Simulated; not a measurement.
Reactions of `C[SiH2]OCO`.

Isolated molecules relaxed with PBE0-D4/def2-TZVP; ΔE leaves out vibrations. CCSD(T)/CBS adds triple-zeta CCSD(T) − MP2 to the extrapolated MP2 energy (def2 sets, frozen cores). This one scheme is used for every species. DFT in def2-TZVPP. For Ga, Se outer-core shells are correlated without core-valence functions, which leaves a few kJ/mol of doubt a bond. Scalar relativity is left out up to krypton. Each species was taken in one conformer, which may not be the lowest.

| reaction | ωB97M-V (kJ/mol) | CCSD/CBS(def2) (kJ/mol) | PBE-D4 (kJ/mol) | HF/CBS(def2) (kJ/mol) | CCSD(T)/CBS(def2) (kJ/mol) |
| --- | --- | --- | --- | --- | --- |
| `C[SiH2]OCO` + CH₄ → `CCO[SiH2]C` + H₂O | -6 | -14 | -5 | -1 | -14 |
| `C[SiH2]OCO` → `COCO` + `[SiH2]` | 406 | 408 | 401 | 395 | 411 |
| `C[SiH2]OCO` + NH₃ → `N[SiH2]OCO` + CH₄ | -64 | -65 | -59 | -73 | -64 |
| `C[SiH2]OCO` + `CC(=O)O` → `C[SiH2]OC(C)=O` + `OCO` | 4 | 2 | 4 | 4 | 2 |
| `C[SiH2]OCO` + `C[NH][AlH][F]` → `C[N](C)[AlH][F]` + `OCO[SiH3]` | 87 | 86 | 82 | 81 | 86 |
| `C[SiH2]OCO` + `[F][GaH][F]` → `OCO[SiH2]F` + `[CH3][GaH][F]` | -54 | -62 | -48 | -55 | -60 |
| `C[SiH2]OCO` + `CC[SeH]` → `CC[Se][SiH2]C` + `OCO` | 29 | 27 | 14 | 47 | 24 |
| `C[SiH2]OCO` + `[SiH3]S` → `C[SiH2]S[SiH3]` + `OCO` | 24 | 24 | 10 | 40 | 21 |
| `C[SiH2]OCO` → `CO[SiH2]OC` | -53 | -58 | -44 | -73 | -56 |
| `C[SiH2]OCO` + `N#CO` → `N#COCO` + `C[SiH2]O` | 0 | -1 | -3 | -4 | -2 |

Largest T1 diagnostic: 0.015, for `[F][GaH][F]`.

Wall-clock times of runs on species here (3 to 15 atoms): PBE-D4/def2-TZVPP single point (25 runs), 0.25 to 7 s each on 2 to 4 threads, plus one NVIDIA H100 GPU for 3 of the runs; PBE0-D4/def2-TZVP vibrational analysis (17 runs), 0.8 s to 3.4 min each on 2 to 4 threads. They ran on various AMD EPYC, Arm Neoverse and Intel Xeon processors (where recorded). Some hosts and some GPUs were shared, so the times are rough. The program was a development build.
